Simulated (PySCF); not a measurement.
Precursor series Ti CH3-Br. Gas-phase values, no solvent. One relaxed conformer stands for each flexible species; it need not be the lowest.

These are TPSSh-D3(BJ)/def2-TZVP // PBE-D3(BJ)/def2-SVP in PySCF 2.14.0 values and carry that method's errors. All candidates: neutral, multiplicity 1. 

```json
{
 "dipole_moment": "1.91 D",
 "HOMO–LUMO gap": "4.56 eV",
 "LUMO": "-2.68 eV"
}
```

Say which member has these values.
(A) [Ti(CH3)3(Br)]
(B) [Ti(Br)4]
(C) [Ti(CH3)4]
(D) [Ti(CH3)(Br)3]

A, [Ti(CH3)3(Br)]. The others give [Ti(Br)4]: 0.00 D, 3.88 eV, -4.26 eV; [Ti(CH3)(Br)3]: 1.41 D, 4.21 eV, -3.75 eV; [Ti(CH3)4]: 0.00 D, 4.79 eV, -1.99 eV
